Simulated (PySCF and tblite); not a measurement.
2 regioisomers of C5H9FOS:

```csv
isomer,SMILES
A,[O:1]=[S@:2]1[CH2:3][CH2:4][CH2:5][C@@H:6]1[CH2:7][F:8]
B,[O:1]=[S@:2]1[CH2:3][CH2:4][C@H:5]([CH2:6][F:7])[CH2:8]1
```

Computed spectrum of one of them (conformer average at 298.15 K; GFN2-xTB geometries, energies B3LYP/pcSseg-1 (IEF-PCM, chloroform) (D3(BJ) added where defined), GIAO shieldings B3LYP/pcSseg-1 (IEF-PCM, chloroform); references on GFN2-xTB geometries), in ppm: ¹H (against TMS): 5.08 (1H), 4.98 (1H), 3.79 (1H), 2.97 (1H), 2.70 (1H), 2.46 (1H), 2.44 (1H), 2.43 (1H), 1.72 (1H). ¹³C (against TMS): 89.8 (1C), 69.2 (1C), 66.0 (1C), 48.4 (1C), 34.8 (1C). Of the H, only those on carbon are given.

Which isomer is it?

B. Signals are matched in order of shift, without assignment. After a straight-line scaling (slope 0.85 to 1.15) of computed carbon shifts, the largest errors are A 14.2 ppm (at 69.2), B 0.8 ppm (at 89.8). Assigned: ¹H (against TMS): 5.08 (H6a, 1H), 4.98 (H6b, 1H), 3.79 (H3a, 1H), 2.97 (H5, 1H), 2.70 (H8a, 1H), 2.46 (H8b, 1H), 2.44 (H4a, 1H), 2.43 (H3b, 1H), 1.72 (H4b, 1H). ¹³C (against TMS): 89.8 (C6), 69.2 (C3), 66.0 (C8), 48.4 (C5), 34.8 (C4). For comparison, at another level (GFN2-xTB geometries, energies PBE0/pcSseg-1 (D3(BJ) added where defined), GIAO shieldings PBE0/pcSseg-1) the isomers give: A: ¹H (against TMS): 5.43 (H7a, 1H), 4.86 (H7b, 1H), 2.85 (H4a, 1H), 2.76 (H3a, 1H), 2.46 (H6, 1H), 2.36 (H5a, 1H), 2.34 (H4b, 1H), 2.17 (H3b, 1H), 1.73 (H5b, 1H). ¹³C (against TMS): 84.8 (C7), 83.4 (C6), 61.6 (C3), 32.8 (C5), 32.2 (C4). ¹⁹F (against CFCl3): -254.6 (F8). B: ¹H (against TMS): 4.97 (H6a, 1H), 4.83 (H6b, 1H), 3.55 (H3a, 1H), 2.86 (H5, 1H), 2.55 (H8a, 1H), 2.37 (H3b, 1H), 2.28 (H8b, 1H), 2.27 (H4a, 1H), 1.72 (H4b, 1H). ¹³C (against TMS): 86.2 (C6), 64.9 (C3), 61.9 (C8), 45.8 (C5), 32.9 (C4). ¹⁹F (against CFCl3): -262.7 (F7).

Unscaled ¹⁹F shifts at such levels can be off by tens of ppm; differences between conformers or isomers are more reliable. Shifts are unscaled: against experiment ¹³C can be off by 15 ppm or more and ¹H by 0.8 ppm. The cap on conformers cut off some of the population, so the set may be incomplete.

Cost: the run behind this (17 atoms in its input) needed 10 min on one thread of Arm Neoverse V1, with a peak memory of 1 GiB. The host was shared, so the time is rough.
